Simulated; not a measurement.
# Nudged elastic band run: C3H9ClSi

Input file:

```yaml
crystal:
  periodic: [false, false, false]
  atoms:
    - { symbol: Si, position_ang: [0.187018, 0.452435, 0.723613] }
    - { symbol: C, position_ang: [-0.206159, -0.654598, -0.771861] }
    - { symbol: C, position_ang: [-1.363384, -1.627221, -0.526127] }
    - { symbol: C, position_ang: [1.608432, 1.667001, 0.424521] }
    - { symbol: H, position_ang: [1.401134, 2.289751, -0.451374] }
    - { symbol: H, position_ang: [0.39654, -0.367617, 1.96616] }
    - { symbol: Cl, position_ang: [-1.616929, 1.64087, 1.135608] }
    - { symbol: H, position_ang: [0.715562, -1.201135, -1.020351] }
    - { symbol: H, position_ang: [-0.423056, -0.003554, -1.62847] }
    - { symbol: H, position_ang: [-2.288268, -1.08805, -0.295562] }
    - { symbol: H, position_ang: [-1.150364, -2.298194, 0.313877] }
    - { symbol: H, position_ang: [-1.549208, -2.248308, -1.409226] }
    - { symbol: H, position_ang: [2.540311, 1.11603, 0.250118] }
    - { symbol: H, position_ang: [1.748373, 2.322588, 1.288977] }
magnetization:
  spin_polarized: true
basis:
  gaussian: { orbitals: "6-31G" }
hamiltonian:
  xc: pbe0
  dispersion: d4
neb:
  order_check: false
  images: 5
  f_tol: 0.05
  max_iterations: 60
  final_atoms:
    - { symbol: Si, position_ang: [0.28112406, 0.99064916, 1.9279812] }
    - { symbol: C, position_ang: [-0.22108915, -0.63084591, -1.74262155] }
    - { symbol: C, position_ang: [-0.9947248, -1.38601283, -0.66485615] }
    - { symbol: C, position_ang: [1.7145717, 1.65388715, 1.25466913] }
    - { symbol: H, position_ang: [0.41882203, 0.14417491, -1.30340908] }
    - { symbol: H, position_ang: [0.12422994, -0.21864685, 2.77712183] }
    - { symbol: Cl, position_ang: [-1.63489435, 1.91836407, 1.58550511] }
    - { symbol: H, position_ang: [0.42324963, -1.30694155, -2.31726283] }
    - { symbol: H, position_ang: [-0.90225545, -0.13997823, -2.447596] }
    - { symbol: H, position_ang: [-1.65902188, -0.71476372, -0.10754268] }
    - { symbol: H, position_ang: [-0.31618674, -1.86510392, 0.05193309] }
    - { symbol: H, position_ang: [-1.61931413, -2.1746047, -1.09997835] }
    - { symbol: H, position_ang: [2.67299577, 1.17877091, 1.43936234] }
    - { symbol: H, position_ang: [1.71249537, 2.5510495, 0.64659692] }
  initial_path:
    images:
      - { positions_ang: [[0.187018, 0.452435, 0.723613], [-0.206159, -0.654598, -0.771861], [-1.363384, -1.627221, -0.526127], [1.608432, 1.667001, 0.424521], [1.401134, 2.289751, -0.451374], [0.39654, -0.367617, 1.96616], [-1.616929, 1.64087, 1.135608], [0.715562, -1.201135, -1.020351], [-0.423056, -0.003554, -1.62847], [-2.288268, -1.08805, -0.295562], [-1.150364, -2.298194, 0.313877], [-1.549208, -2.248308, -1.409226], [2.540311, 1.11603, 0.250118], [1.748373, 2.322588, 1.288977]] }
      - { positions_ang: [[0.16130559, 0.49686763, 0.90247449], [-0.16472502, -0.55006932, -0.74463937], [-1.29265389, -1.57657466, -0.56444969], [1.57810582, 1.57971808, 0.39596522], [1.23767664, 1.74987193, -0.52388302], [0.29044118, -0.36521407, 2.09959366], [-1.58253987, 1.68599032, 1.26459059], [0.7470644, -1.09182638, -1.02475723], [-0.44558284, 0.11546013, -1.56261925], [-2.22472369, -1.08697982, -0.28882476], [-1.0418343, -2.28753875, 0.21977543], [-1.47324306, -2.13702994, -1.48114933], [2.53166898, 1.08968642, 0.34984236], [1.67904207, 2.37763642, 0.9579839]] }
      - { positions_ang: [[0.13559318, 0.54130026, 1.08133599], [-0.12329105, -0.44554063, -0.71741773], [-1.22192377, -1.52592832, -0.60277238], [1.54777963, 1.49243517, 0.36740944], [1.07421929, 1.20999286, -0.59639205], [0.18434237, -0.36281113, 2.23302732], [-1.54815074, 1.73111064, 1.39357319], [0.7785668, -0.98251775, -1.02916347], [-0.46810969, 0.23447425, -1.49676849], [-2.16117938, -1.08590963, -0.28208752], [-0.93330461, -2.2768835, 0.12567386], [-1.39727813, -2.02575188, -1.55307265], [2.52302696, 1.06334284, 0.44956671], [1.60971114, 2.43268484, 0.62699079]] }
      - { positions_ang: [[0.10988077, 0.58573289, 1.26019748], [-0.08185707, -0.34101195, -0.6901961], [-1.15119366, -1.47528199, -0.64109508], [1.51745345, 1.40515225, 0.33885367], [0.91076193, 0.67011379, -0.66890107], [0.07824355, -0.3604082, 2.36646098], [-1.51376161, 1.77623096, 1.52255578], [0.81006919, -0.87320913, -1.0335697], [-0.49063653, 0.35348838, -1.43091774], [-2.09763507, -1.08483945, -0.27535028], [-0.82477491, -2.26622825, 0.03157228], [-1.32131319, -1.91447382, -1.62499598], [2.51438494, 1.03699926, 0.54929107], [1.54038021, 2.48773326, 0.29599769]] }
      - { positions_ang: [[0.16696187, 0.72070498, 1.48279205], [-0.12826777, -0.43762327, -1.04100458], [-1.09903738, -1.4455256, -0.64901543], [1.58315953, 1.48806388, 0.64412549], [0.74678197, 0.49480083, -0.88040374], [0.09357235, -0.31315442, 2.50334793], [-1.55413919, 1.82360866, 1.54353889], [0.68112934, -1.0177866, -1.46146741], [-0.62784284, 0.18899951, -1.76981049], [-1.95143067, -0.96148087, -0.21941441], [-0.65524552, -2.13252014, 0.03835922], [-1.42064684, -2.00118411, -1.4499901], [2.56725522, 1.08425648, 0.8459815], [1.59775193, 2.50883867, 0.4128641]] }
      - { positions_ang: [[0.22404296, 0.85567707, 1.70538662], [-0.17467846, -0.53423459, -1.39181306], [-1.04688109, -1.41576922, -0.65693579], [1.64886561, 1.57097552, 0.94939731], [0.582802, 0.31948787, -1.09190641], [0.10890115, -0.26590063, 2.64023488], [-1.59451677, 1.87098637, 1.564522], [0.55218949, -1.16236407, -1.88936512], [-0.76504914, 0.02451064, -2.10870325], [-1.80522627, -0.83812229, -0.16347855], [-0.48571613, -1.99881203, 0.04514616], [-1.51998049, -2.08789441, -1.27498423], [2.62012549, 1.13151369, 1.14267192], [1.65512365, 2.52994408, 0.52973051]] }
      - { positions_ang: [[0.28112406, 0.99064916, 1.9279812], [-0.22108915, -0.63084591, -1.74262155], [-0.9947248, -1.38601283, -0.66485615], [1.7145717, 1.65388715, 1.25466913], [0.41882203, 0.14417491, -1.30340908], [0.12422994, -0.21864685, 2.77712183], [-1.63489435, 1.91836407, 1.58550511], [0.42324963, -1.30694155, -2.31726283], [-0.90225545, -0.13997823, -2.447596], [-1.65902188, -0.71476372, -0.10754268], [-0.31618674, -1.86510392, 0.05193309], [-1.61931413, -2.1746047, -1.09997835], [2.67299577, 1.17877091, 1.43936234], [1.71249537, 2.5510495, 0.64659692]] }
```

Run as:

```bash
$ dft run input.yaml --threads 2 --pin off --max-ram 3072MiB --backend cpu --events-out ev --progress --plain --runs-dir out
```

Output, in part (warnings, iteration lines, the closing report on the highest movable image, with atoms numbered from 0):

```
NEB end point (image 0): max|allowed force component| = 1.776e-2 eV/Å (the criterion of neb.relax_end_points is 1.000e-2)
NEB end point (image 6): max|allowed force component| = 2.529e-2 eV/Å (the criterion of neb.relax_end_points is 1.000e-2)
NEB iter   1: max|band force component| = 5.547e0 eV/Å  barrier→ = 6.2035 eV  barrier← = 3.7307 eV  Δτ_max = 0.2000 Å  (332 SCF iters)
NEB iter   2: max|band force component| = 2.181e0 eV/Å  barrier→ = 3.8612 eV  barrier← = 1.3885 eV  Δτ_max = 0.2000 Å  (184 SCF iters)
NEB iter   3: max|band force component| = 1.341e0 eV/Å  barrier→ = 3.6702 eV  barrier← = 1.1974 eV  Δτ_max = 0.2000 Å  (143 SCF iters)
NEB iter   4: max|band force component| = 7.506e-1 eV/Å  barrier→ = 3.5662 eV  barrier← = 1.0934 eV  Δτ_max = 0.1742 Å  (148 SCF iters)
NEB iter   5: max|band force component| = 6.826e-1 eV/Å  barrier→ = 3.2397 eV  barrier← = 0.7669 eV  Δτ_max = 0.0704 Å  (143 SCF iters)
NEB iter   6: max|band force component| = 3.072e0 eV/Å  barrier→ = 3.2296 eV  barrier← = 0.7568 eV  CI = image 3  Δτ_max = 0.2000 Å  (145 SCF iters)
NEB iter   7: max|band force component| = 1.686e0 eV/Å  barrier→ = 3.2403 eV  barrier← = 0.7675 eV  CI = image 4  Δτ_max = 0.1947 Å  (138 SCF iters)
NEB iter   8: max|band force component| = 1.466e0 eV/Å  barrier→ = 3.3585 eV  barrier← = 0.8857 eV  CI = image 4  Δτ_max = 0.1964 Å  (141 SCF iters)
NEB iter   9: max|band force component| = 2.002e0 eV/Å  barrier→ = 3.3916 eV  barrier← = 0.9189 eV  CI = image 3  Δτ_max = 0.2000 Å  (146 SCF iters)
NEB iter  10: max|band force component| = 1.387e0 eV/Å  barrier→ = 3.3636 eV  barrier← = 0.8908 eV  CI = image 4  Δτ_max = 0.1983 Å  (145 SCF iters)
NEB iter  11: max|band force component| = 2.147e0 eV/Å  barrier→ = 3.5530 eV  barrier← = 1.0802 eV  CI = image 3  Δτ_max = 0.2000 Å  (146 SCF iters)
NEB iter  12: max|band force component| = 1.478e0 eV/Å  barrier→ = 3.2387 eV  barrier← = 0.7659 eV  CI = image 4  Δτ_max = 0.1971 Å  (142 SCF iters)
NEB iter  13: max|band force component| = 3.160e0 eV/Å  barrier→ = 3.5844 eV  barrier← = 1.1117 eV  CI = image 3  Δτ_max = 0.1041 Å  (158 SCF iters)
NEB iter  14: max|band force component| = 2.375e0 eV/Å  barrier→ = 3.3331 eV  barrier← = 0.8603 eV  CI = image 3  Δτ_max = 0.2000 Å  (143 SCF iters)
NEB iter  15: max|band force component| = 3.117e0 eV/Å  barrier→ = 3.3260 eV  barrier← = 0.8532 eV  CI = image 3  Δτ_max = 0.2000 Å  (141 SCF iters)
NEB iter  16: max|band force component| = 2.791e0 eV/Å  barrier→ = 4.8216 eV  barrier← = 2.3488 eV  CI = image 3  Δτ_max = 0.2000 Å  (148 SCF iters)
NEB iter  17: max|band force component| = 2.065e0 eV/Å  barrier→ = 5.2833 eV  barrier← = 2.8105 eV  CI = image 3  Δτ_max = 0.1953 Å  (151 SCF iters)
NEB iter  18: max|band force component| = 1.215e0 eV/Å  barrier→ = 4.9573 eV  barrier← = 2.4845 eV  CI = image 3  Δτ_max = 0.1947 Å  (144 SCF iters)
NEB iter  19: max|band force component| = 9.037e-1 eV/Å  barrier→ = 4.7895 eV  barrier← = 2.3167 eV  CI = image 3  Δτ_max = 0.1996 Å  (143 SCF iters)
NEB iter  20: max|band force component| = 7.281e-1 eV/Å  barrier→ = 4.6723 eV  barrier← = 2.1995 eV  CI = image 3  Δτ_max = 0.2000 Å  (141 SCF iters)
NEB iter  21: max|band force component| = 5.054e-1 eV/Å  barrier→ = 4.6052 eV  barrier← = 2.1324 eV  CI = image 3  Δτ_max = 0.1765 Å  (142 SCF iters)
NEB iter  22: max|band force component| = 4.377e-1 eV/Å  barrier→ = 4.5649 eV  barrier← = 2.0921 eV  CI = image 3  Δτ_max = 0.1246 Å  (142 SCF iters)
NEB iter  23: max|band force component| = 2.748e-1 eV/Å  barrier→ = 4.5387 eV  barrier← = 2.0659 eV  CI = image 3  Δτ_max = 0.0974 Å  (140 SCF iters)
NEB iter  24: max|band force component| = 1.643e-1 eV/Å  barrier→ = 4.5252 eV  barrier← = 2.0524 eV  CI = image 3  Δτ_max = 0.0972 Å  (138 SCF iters)
NEB iter  25: max|band force component| = 8.990e-2 eV/Å  barrier→ = 4.5210 eV  barrier← = 2.0482 eV  CI = image 3  Δτ_max = 0.1410 Å  (138 SCF iters)
NEB iter  26: max|band force component| = 8.262e-2 eV/Å  barrier→ = 4.5189 eV  barrier← = 2.0462 eV  CI = image 3  Δτ_max = 0.0704 Å  (132 SCF iters)
NEB iter  27: max|band force component| = 8.255e-2 eV/Å  barrier→ = 4.5175 eV  barrier← = 2.0447 eV  CI = image 3  Δτ_max = 0.0704 Å  (135 SCF iters)
NEB iter  28: max|band force component| = 9.100e-2 eV/Å  barrier→ = 4.5163 eV  barrier← = 2.0436 eV  CI = image 3  Δτ_max = 0.0354 Å  (134 SCF iters)
NEB iter  29: max|band force component| = 7.065e-2 eV/Å  barrier→ = 4.5157 eV  barrier← = 2.0429 eV  CI = image 3  Δτ_max = 0.0351 Å  (131 SCF iters)
NEB iter  30: max|band force component| = 9.378e-2 eV/Å  barrier→ = 4.5154 eV  barrier← = 2.0426 eV  CI = image 3  Δτ_max = 0.0176 Å  (133 SCF iters)
NEB iter  31: max|band force component| = 3.180e-2 eV/Å  barrier→ = 4.5151 eV  barrier← = 2.0423 eV  CI = image 3  Δτ_max = 0.0000 Å  (290 SCF iters)
Total energy: -23641.41217643 eV, -868.8058727589 hartree
Atom 0 at     0.094967     0.818165     1.029035 Å, force     0.013673    -0.002863     0.004699 eV/Å
Atom 1 at    -0.247875    -0.218414    -0.878512 Å, force    -0.009327    -0.006635     0.002163 eV/Å
Atom 2 at    -0.993953    -1.499370    -0.514402 Å, force    -0.001735    -0.001277     0.000511 eV/Å
Atom 3 at     1.776093     1.274105     0.626119 Å, force    -0.014240    -0.008213    -0.001766 eV/Å
Atom 4 at     0.900981     0.036157    -0.308077 Å, force     0.012848    -0.000756     0.000625 eV/Å
Atom 5 at    -0.082363    -0.324179     1.974498 Å, force    -0.000002    -0.001327    -0.000153 eV/Å
Atom 6 at    -1.858871     1.920789     1.177293 Å, force    -0.012030     0.008310    -0.000179 eV/Å
Atom 7 at     0.424992    -0.407727    -1.736004 Å, force    -0.000367     0.004686     0.001415 eV/Å
Atom 8 at    -0.904049     0.579364    -1.244775 Å, force    -0.004643    -0.000817    -0.004229 eV/Å
Atom 9 at    -1.825902    -1.299241     0.168235 Å, force     0.001742     0.001075    -0.000947 eV/Å
Atom 10 at    -0.328922    -2.222105    -0.029304 Å, force     0.003135     0.001557    -0.000397 eV/Å
Atom 11 at    -1.408190    -1.974386    -1.409228 Å, force     0.000592     0.001846    -0.001253 eV/Å
Atom 12 at     2.508346     1.442001     1.413735 Å, force     0.003581     0.002990     0.001542 eV/Å
Atom 13 at     1.944748     1.874839    -0.268710 Å, force     0.006774     0.001424    -0.002031 eV/Å
Dipole moment:     0.319912    -0.576281    -0.375675 e Å
```

The run converged. Beside the main top the profile has a ripple of under 15 meV (maxima at images 1, 3), which may be a very shallow well or noise. Neighbouring images differ by up to 4.5 eV, so the band resolves the path poorly. A vibrational analysis at the climbing image gives one clearly imaginary mode, 1154i cm⁻¹: a first-order saddle point. The orbitals stay closed-shell, which can raise the energy where a bond breaks towards radicals; this wasn't checked here. Limits of this set-up: no polarisation functions.

Final band (atoms are numbered from 1 in the order of the input):

```csv
image,path coordinate (Å),energy (kcal/mol),Si1–C2 (Å),C4–H5 (Å),C2–H5 (Å)
0,0.00,0.0,1.90,1.09,3.37
1,2.29,1.2,1.90,1.10,3.17
2,4.58,0.8,1.90,1.10,3.28
3,6.86,104.1,2.20,1.78,1.31
4,8.26,63.8,3.19,2.50,1.09
5,9.66,57.2,3.83,3.19,1.10
6,11.06,57.0,4.04,3.24,1.10
```

Time of the run: 5.6 min on 2 threads of Intel(R) Xeon(R) 6975P-C (Granite Rapids) (shared host), peak memory 0.32 GiB.
